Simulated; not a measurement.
Someone proposes this structure and relaxes it. [CuH]+, multiplicity 2.

```xyz
2

Cu     0.3926     0.1050    -0.5800
H     -0.3926    -0.1050     0.5800
```
Charge +1, spin multiplicity 2.

Q: Does this structure survive relaxation with PBE0/def2-TZVP, unrestricted, and what comes out?

A: After 4 energy evaluations the energy has fallen by 1.06 kcal/mol and the intended bonds are there. The end point (C∞v): minimum.

Final geometry:
```xyz
2

Cu     0.4173     0.1116    -0.6165
H     -0.4173    -0.1116     0.6165
```

No other multiplicity that converged ends lower. At the end point <S²> = 0.76. Bonds are judged by distance (1.2 times the sum of covalent radii, 1.32 for bridging hydrogen, 1.5 where pieces are held stiffly; atoms across a flat four-ring of two O, N, S or halogen bridges, and doubly bridged s-block atoms, are not joined).
